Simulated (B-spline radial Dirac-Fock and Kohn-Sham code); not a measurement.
## L1 emission of Fr²⁺

System: Fr²⁺, configuration [Xe] 4f14 5d10 6s2 6p5.

Level of theory: independent-particle radiative and Coulomb Auger rates from relativistic LDA hole-state orbitals, with Dirac-Fock energies; a radial atomic solver.

```csv
line,multipole,energy (eV),width (meV),share (%)
L1-L2,E1,739.7,0.261,0.0141
L1-L3,E1,3615.0,75.9,4.11
L1-M2,E1,14318.1,630,34.2
L1-M3,E1,14976.8,623,33.8
L1-M4,E2,15508.5,26.0,1.41
L1-M5,E2,15643.6,38.7,2.10
L1-N2,E1,17631.1,166,9.00
L1-N3,E1,17799.1,183,9.91
L1-N4,E2,18037.1,4.10,0.222
L1-N5,E2,18068.3,6.54,0.355
L1-O2,E1,18459.8,37.3,2.02
L1-O3,E1,–,41.3,2.24
L1-O4,E2,18579.5,0.648,0.0351
L1-O5,E2,18584.5,1.04,0.0564
L1-P2,E1,18629.4,5.09,0.276
L1-P3,E1,18634.9,5.50,0.298
```

The listed lines hold 100.0 % of the radiative rate. A dash stands for an energy that rests on an unreliable hole state. The radiative width is 1.84 eV in the length form and 1.86 eV in the velocity form; the two differ because the transition energies are not eigenvalue differences of the potential that gave the orbitals.

Values without a named source are computed, but for edge energies of neutral atoms, which are taken from tables.
